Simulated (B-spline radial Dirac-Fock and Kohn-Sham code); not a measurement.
**Atomic SCF run for Ra**

ΔSCF core binding energies without Breit or QED terms, calculated with a radial finite-basis atomic code.

Input (task.json):

```json
{"items": [{"Z": 88, "q": 0, "cfg": [[1, 0, 2], [2, 0, 2], [2, 1, 6], [3, 0, 2], [3, 1, 6], [3, 2, 10], [4, 0, 2], [4, 1, 6], [4, 2, 10], [4, 3, 14], [5, 0, 2], [5, 1, 6], [5, 2, 10], [6, 0, 2], [6, 1, 6], [7, 0, 2]], "A": 226, "rrms": 5.7211, "do": "settings", "holes": ["K", "L3", "M5"],
  "settings": [{"rel": "dirac", "method": "hf", "nuc": "fermi", "radius_factor": 1.0, "rmax": 45.0, "h": 0.3, "order": 8, "points": 10, "c_factor": 1.0, "maxit": 60, "damp": 0.5, "ndamp": 3, "tol": 1e-08}]}]}
```

Command: `python xray2_run.py task.json out`

Ground-state iterations:

```
iter   energy (Ha)        error
   1   -25026.53678621  2.94e+00
   2   -25027.76966634  1.51e-01
   3   -25027.89762651  4.85e-02
   4   -25027.90413640  2.11e-02
   5   -25027.90523168  3.77e-03
   6   -25027.90532715  1.06e-03
   7   -25027.90533905  2.09e-04
   8   -25027.90534096  6.59e-05
   9   -25027.90534122  9.59e-06
  10   -25027.90534122  1.77e-06
  11   -25027.90534122  3.22e-07
```

The ground state converged in 11 iterations, with total energy -25027.90534 Ha, virial ratio 1.83614 and highest orbital energy -4.52 eV. ΔSCF binding energies: K (1s) 104546.6 eV, L3 (2p3/2) 15502.0 eV, M5 (3d5/2) 3119.9 eV.
